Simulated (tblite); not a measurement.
C4H8NO, doublet, geometry from GFN2-xTB; GFN1-xTB with ALPB(water) in tblite 0.6.0.

The tblite input:
```
$ tblite run mol.xyz --method gfn1 --charge 0 --spin 1 --alpb water --json tblite.json --no-restart

# file mol.xyz
14

C      1.65976568    -0.94200713    -0.15316346
C      0.79434405     0.14846511     0.13409617
O      1.20802231     1.20512703     0.61524242
N     -0.55375410    -0.02185898    -0.12037189
C     -1.46771921     1.00555948     0.30337301
C     -1.12854011    -1.21496915    -0.68598781
H      1.31825804    -1.92677478    -0.40461224
H      2.71033890    -0.79143733     0.01272719
H     -2.06699405     1.35635046    -0.54033177
H     -2.13777724     0.63240220     1.08330828
H     -0.87815217     1.83123658     0.69893060
H     -0.57182946    -1.53955070    -1.56552403
H     -1.15861846    -2.03536458     0.03950843
H     -2.15022780    -0.99715512    -0.99325006
```

It wrote (shortened):

```
xTB calculator
 | screened Coulomb repulsion
 | Coulomb electrostatics
 |  * isotropic Klopman-Ohno-Mataga-Nishimoto electrostatics
 |  * onsite third-order electrostatics
 | DFT-D3(BJ) dispersion correction
 | Interactions (3)
 | [1] alpb/gbsa reaction field model
 | [2] cds contribution to solvation
 | [3] empirical free energy shift and standard state/solvent correction

halogen bonding energy    0.0000000000000E+00 Eh
repulsion energy          2.3467628332198E-01 Eh
dispersion energy        -4.8818249847189E-03 Eh
interaction energy        2.5811286231160E-03 Eh
number of electrons       3.5000000000000E+01 e
integral cutoff           1.9731147476801E+01 bohr

------------------------------------------------------------
  cycle        total energy    energy error   density error
------------------------------------------------------------
      1     -20.41042793914  -2.0642804E+01   6.0522329E-01
      2     -20.58601576778  -1.7558783E-01   3.4363767E-01
      3     -20.57838973737   7.6260304E-03   1.2955258E-01
      4     -20.58337223519  -4.9824978E-03   7.2865238E-02
      5     -20.59710204087  -1.3729806E-02   1.5387696E-02
      6     -20.59752189645  -4.1985558E-04   6.0426412E-03
      7     -20.59758481201  -6.2915556E-05   1.0940767E-03
      8     -20.59758564239  -8.3038551E-07   8.4474180E-04
      9     -20.59758688281  -1.2404211E-06   4.7771201E-04
     10     -20.59758746256  -5.7975218E-07   2.1579432E-04
     11     -20.59758760804  -1.4547586E-07   2.3447284E-05
     12     -20.59758760946  -1.4215260E-09   4.7837590E-06
------------------------------------------------------------

electronic energy        -2.0829963196422E+01 Eh
total energy             -2.0597587609461E+01 Eh

Post processing:
 | Mayer-Wiberg bond orders

[Info] JSON dump of results written to 'tblite.json'
```
